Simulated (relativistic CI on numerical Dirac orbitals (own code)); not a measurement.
## Level scheme of Lr XCVIII

Calculated at this level of theory: Dirac-Coulomb-Breit CI, orbitals from a KLI potential per configuration, a model potential for QED, unscaled Slater integrals (own radial code, finite nucleus).

Configuration list (outside the closed core 1s2): 2s2.2p2, 2s.2p3, 2p4, 2s2.2p.3s, 2s2.2p.3p, 2s2.2p.3d, 2p3.3s, 2p3.3p, 2p3.3d, 2s.2p2.3s, 2s.2p2.3p, 2s.2p2.3d, 2s2.2p.4s, 2s2.2p.4p, 2s2.2p.4d, 2s2.2p.4f, 2s2.3s2, 2s2.3s.3p, 2s2.3s.3d, 2s2.2p.5s, 2s2.3p2, 2s2.2p.5p, 2s2.2p.5d, 2s2.2p.5f, 2s2.2p.5g, 2s2.3p.3d, 2s.2p2.4s, 2s.2p.3s2, 2s2.3d2, 2s.2p2.4p, 2s.2p2.4d, 2s.2p2.4f, 2s.2p.3s.3p, 2s.2p.3s.3d, 2s.2p.3p2, 2s.2p.3p.3d. Levels of other configurations are missing.

The lowest level is 2s2.2p2 3P_0, with 67 % of that term; Hund's rules for 2s2.2p2 give 3P with J = 0, in agreement.

| No. | Configuration | Term | J | E (eV) | % | Landé g | Lifetime (s) |
| --- | --- | --- | --- | --- | --- | --- | --- |
| 1 | 2s2.2p2 | 3P | 0 | 0.0 | 67 |  |  |
| 2 | 2s2.2p2 | 3P | 1 | 7099.5 | 100 | 1.437 | 5.20e-13 |
| 3 | 2s2.2p2 | 1D | 2 | 7112.7 | 66 | 1.086 | 2.15e-11 |
| 4 | 2s.2p3(2P°) | 3P° | 2 | 7636.0 | 50 | 1.427 | 1.17e-11 |
| 5 | 2s.2p3(2P°) | 1P° | 1 | 7780.6 | 32 | 1.097 | 2.23e-15 |
| 6 | 2s2.2p2 | 3P | 2 | 14296.3 | 66 | 1.258 | 1.60e-13 |
| 7 | 2s2.2p2 | 1S | 0 | 14401.6 | 67 |  | 1.54e-13 |
| 8 | 2s.2p3(4S°) | 5S° | 2 | 14707.2 | 51 | 1.512 | 8.89e-15 |
| 9 | 2s.2p3(2D°) | 3D° | 3 | 14749.9 | 100 | 1.248 | 9.43e-15 |
| 10 | 2s.2p3(2P°) | 3P° | 0 | 14879.3 | 100 |  | 2.90e-15 |
| 11 | 2s.2p3(4S°) | 3S° | 1 | 14913.5 | 54 | 1.277 | 1.47e-15 |
| 12 | 2s.2p3(2D°) | 1D° | 2 | 14914.1 | 74 | 1.002 | 1.49e-15 |
| 13 | 2s.2p3(2P°) | 3P° | 1 | 14921.8 | 65 | 1.225 | 2.76e-15 |
| 14 | 2p4 | 3P | 2 | 15481.3 | 67 | 1.263 | 1.52e-15 |
| 15 | 2p4 | 1S | 0 | 15588.5 | 66 |  | 1.45e-15 |
| 16 | 2s.2p3(2P°) | 3P° | 2 | 22008.2 | 50 | 1.409 | 2.96e-15 |
| 17 | 2s.2p3(2P°) | 1P° | 1 | 22152.1 | 34 | 1.109 | 1.24e-15 |
| 18 | 2p4 | 3P | 1 | 22637.6 | 100 | 1.437 | 9.85e-16 |
| 19 | 2p4 | 1D | 2 | 22650.8 | 67 | 1.082 | 9.97e-16 |
| 20 | 2s2.2p.3s | 3P° | 0 | 23917.8 | 100 |  | 7.08e-16 |
| 21 | 2s2.2p.3s | 3P° | 1 | 23920.6 | 67 | 1.255 | 6.12e-16 |
| 22 | 2s2.2p.3p | 3D | 1 | 24063.7 | 74 | 0.587 | 4.35e-14 |
| 23 | 2s2.2p.3p | 3P | 0 | 24162.2 | 66 |  | 2.29e-14 |
| 24 | 2s.2p2(3P)<4P>.3s | 5P | 1 | 24425.2 | 38 | 1.933 | 7.07e-16 |
| 25 | 2s.2p2(3P)<4P>.3s | 3P | 0 | 24499.5 | 66 |  | 7.38e-16 |
| 26 | 2s.2p2(1S)<2S>.3p | 3P° | 1 | 24589.5 | 33 | 1.266 | 3.96e-16 |
| 27 | 2s.2p2(1S)<2S>.3p | 3P° | 0 | 24595.1 | 54 |  | 3.59e-14 |
| 28 | 2s2.2p.3p | 3D | 2 | 26203.9 | 51 | 1.115 | 1.28e-14 |
| 29 | 2s2.2p.3p | 3P | 1 | 26206.4 | 50 | 1.488 | 1.46e-14 |
| 30 | 2s2.2p.3d | 3F° | 2 | 26297.4 | 75 | 0.714 | 9.41e-16 |

Energies count from the lowest computed level; ° marks odd parity; lifetimes are radiative, by E1, M1, E2, M2 decay to levels of this space only. Percentages are summed over parent terms; the parents shown are those of the largest component, closed shells are left out there, and <> holds an intermediate term.

The mean weight of the leading LS term, summed over parents, in these 30 levels is 65 %, and that of the leading jj configuration (from the same eigenvectors) 100 %, so jj coupling describes them better and the LS labels are nominal.

At this charge energies of transitions that change n are usually good to better than 1 %, and those within a shell (Δn = 0) to a few per cent.

LS names give the leading component of a level, which can be under half, so a name can repeat, a term be missing and a line seem to break the LS rules.

Time and hardware: the run behind this took 4.5 s of wall time on one thread (processor not recorded).
